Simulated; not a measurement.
Ti(OH)(NMe2)3 (C6H19N3OTi), 30 atoms. Hardware: 2 threads of AMD EPYC 7R13 on a shared host and a share (18 GiB) of an NVIDIA H100 80GB HBM3.

The 6-31G sets use Cartesian d functions. Single mean-field runs in def2-TZVP are fitted with def2-universal-jkfit.

Question: How many basis functions does each of these runs have, and roughly what does it cost? revPBE-D4/def2-TZVP, charge 0 singlet, energy and forces, from earlier orbitals; LC-ωPBE (ω = 0.30 bohr⁻¹)/def2-SVP, charge -1 doublet at the geometry of the charge 0 singlet, energy, from earlier orbitals; BLYP-D4/def2-TZVP, charge 0 singlet, energy, from earlier orbitals; PBE0-D4/def2-SVP, charge 0 singlet, energy, from earlier orbitals; LC-ωPBE (ω = 0.10 bohr⁻¹)/def2-SVP, charge -1 doublet at the geometry of the charge 0 singlet, energy, from earlier orbitals; PBE0-D4/def2-TZVP, charge 0 singlet, energy, from earlier orbitals; PBE0-D4/def2-TZVP, charge 0 triplet at the geometry of the charge 0 singlet, energy; B3LYP-D4/6-31G, charge 0 singlet, energy; PBE-D4/def2-TZVP, charge 1 doublet, energy, from earlier orbitals; PBE-D4/def2-TZVP, charge 0 singlet, energy, from earlier orbitals; PBE0-D4/def2-TZVP, charge 1 doublet at the geometry of the charge 0 singlet, energy; LC-ωPBE (ω = 0.15 bohr⁻¹)/def2-SVP, charge 0 singlet, energy, from earlier orbitals.

Answer: Other jobs shared the machine, so times can vary by a factor of up to 3.

| run | functions | fitting or Cholesky vectors | wall time | peak host memory (GiB) |
| --- | --- | --- | --- | --- |
| BLYP-D4/def2-TZVP, charge 0 singlet, energy, from earlier orbitals | 469 | 1364 | 4.1 s | 0.98 |
| B3LYP-D4/6-31G, charge 0 singlet, energy | 157 | 2245 | 4.2 s | 0.89 |
| PBE-D4/def2-TZVP, charge 1 doublet, energy, from earlier orbitals | 469 | 1364 | 4.2 s | 1.1 |
| PBE-D4/def2-TZVP, charge 0 singlet, energy, from earlier orbitals | 469 | 1364 | 4.2 s | 0.99 |
| revPBE-D4/def2-TZVP, charge 0 singlet, energy and forces, from earlier orbitals | 469 | 1364 | 4.3 s | 1 |
| LC-ωPBE (ω = 0.15 bohr⁻¹)/def2-SVP, charge 0 singlet, energy, from earlier orbitals | 266 | 3089 | 4.8 s | 0.97 |
| PBE0-D4/def2-TZVP, charge 0 singlet, energy, from earlier orbitals | 469 | 1364 | 6 s | 0.99 |
| LC-ωPBE (ω = 0.30 bohr⁻¹)/def2-SVP, charge -1 doublet at the geometry of the charge 0 singlet, energy, from earlier orbitals | 266 | 3089 | 6 s | 1.1 |
| PBE0-D4/def2-SVP, charge 0 singlet, energy, from earlier orbitals | 266 | 3164 | 8 s | 0.98 |
| PBE0-D4/def2-TZVP, charge 1 doublet at the geometry of the charge 0 singlet, energy | 469 | 1364 | 8.5 s | 1.2 |
| LC-ωPBE (ω = 0.10 bohr⁻¹)/def2-SVP, charge -1 doublet at the geometry of the charge 0 singlet, energy, from earlier orbitals | 266 | 3089 | 8.6 s | 1.2 |
| PBE0-D4/def2-TZVP, charge 0 triplet at the geometry of the charge 0 singlet, energy | 469 | 1364 | 19 s | 1.2 |
